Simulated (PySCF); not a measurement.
Geometry:
```tsv
atom	x (Å)	y (Å)	z (Å)
In1	0.191	0.042	-2.545
N2	0.084	0.014	-0.230
C3	-0.013	-0.016	0.917
C4	-0.142	-0.056	2.355
H5	-1.206	-0.119	2.626
H6	0.289	0.856	2.791
H7	0.386	-0.936	2.749
Cl8	2.516	0.065	-2.823
Cl9	-0.999	2.021	-2.913
Cl10	-0.981	-1.947	-2.921
```

- coordinates at the PBE0-D3(BJ)/def2-SVP level
- NMR shieldings at PBE0/pcSseg-1 (def2-TZVP on In)/GIAO
- run in PySCF 2.14
- fast rotation and ring inversion assumed for equivalent nuclei, scalar relativity only through the core potential, one computed conformer, gas phase

References, each an isolated molecule treated in the same way: ¹³C (σref 184.41) and ¹H (σref 31.27) against TMS; NH3 for ¹⁵N (σref 265.67); HCl for ³⁵Cl (σref 943.27).

```json
{"atoms": "C4", "nucleus": "¹³C", "count": "1", "δ (ppm)": "0.9"}
{"atoms": "H5/H6/H7", "nucleus": "¹H", "count": "3", "δ (ppm)": "2.26"}
{"atoms": "Cl8/Cl9/Cl10", "nucleus": "³⁵Cl", "count": "3", "δ (ppm)": "?"}
{"atoms": "C3", "nucleus": "¹³C", "count": "1", "δ (ppm)": "?"}
{"atoms": "N2", "nucleus": "¹⁵N", "count": "1", "δ (ppm)": "244.4"}
```

Question: Estimate the values marked ?.

Answer: 
- C3: 122.0 ppm, carbon bonded to C, N
- Cl8/Cl9/Cl10: -13 ppm, chlorine bonded to In

In is described by an effective core potential, so it has no shielding of its own here; spin–orbit effects on the atoms bonded to it, which can be large, are absent, and the values of these neighbours are rough. Shifts are as computed, not scaled to solution data. Of 1309 compounds with measured shifts, 239 miss one by over three times the rms of a fit or turn the order of signals round; such compounds aren't used in these exercises. Experimental scales use liquid or dissolved standards, which lie at an offset from isolated NH3 (liquid NH3: subtract about 20 ppm). Unscaled 15N shifts of sp2 nitrogen come out 20 to 40 ppm too high even then.

The PBE0/pcSseg-1 In:def2-TZVP NMR shielding run behind this (10 atoms in its input) needed 36 s (wall time) on one thread of Arm Neoverse V1, with a peak memory of 1.1 GiB. The host was shared with other jobs, which can slow a run.
